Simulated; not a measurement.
Consider the ligand exchange at the Si–N bond: `OBN[SiH2]O` + `CN[SiH2]F` → `CN([SiH2]O)[SiH2]F` + `NBO`.

Program: an electronic-structure code. Geometries: PBE0-D4/def2-TZVP. ΔE: electronic, gas phase. CCSD(T)/CBS adds triple-zeta CCSD(T) − MP2 to the extrapolated MP2 energy (def2 sets, frozen cores). This one scheme is used for every species. Functionals use def2-TZVPP. B3LYP here is the variant with VWN-RPA as its local correlation; programs differ in this. HSE06 is defined as in plane-wave codes. One conformer a species, not always the lowest.

```csv
level,ΔE (kJ/mol),difference from CCSD(T)/CBS
PBE-D4,-17.3,-0.2
B3LYP-D4,-17.2,-0.1
B2PLYP,-14.7,2.4
HSE06,-13.5,3.6
CCSD/def2-SVP,-18.5,-1.4
HF/def2-TZVPP,-8.7,8.4
MP2/def2-TZVPP,-19.8,-2.7
MP2/def2-QZVPP,-19.3,-2.2
HF/CBS(def2),-8.6,8.5
CCSD/CBS(def2),-15.6,1.5
CCSD(T)/CBS,-17.1,0
```

Largest T1 diagnostic among the species: 0.012.

Leaving LDA and LC-ωPBE aside and taking each functional with its dispersion term where it has one, the values, not all of them listed here, spread over 4.0 kJ/mol, from revPBE-D4 to B97M-V. LDA lies −3.1 kJ/mol from PBE without D4. The D4 term adds −5.7 kJ/mol with B3LYP and −3.3 kJ/mol with PBE0; it sums over pairs of atoms, weighted by their polarisabilities, and B3LYP, whose exchange is more repulsive, gets the larger term.

CCSD(T)/CBS has its own doubt, a few kJ/mol and more with outer-core shells, so smaller differences from it don't rank the levels.

Wall times of runs on species here (7 to 14 atoms): LC-wPBE/def2-TZVPP single point (3 runs), 1.6 to 4 s each on 2 to 4 threads, plus one NVIDIA H100 GPU for one of the runs; PBE0-D4/def2-TZVP vibrational analysis (4 runs), 62 s to 3.2 min each on 2 to 4 threads, plus one NVIDIA H100 GPU for one of the runs. They ran on AMD EPYC 7R13 or virtual AMD Turin (where recorded). Some hosts and some GPUs were shared with other jobs. The program was a development build.
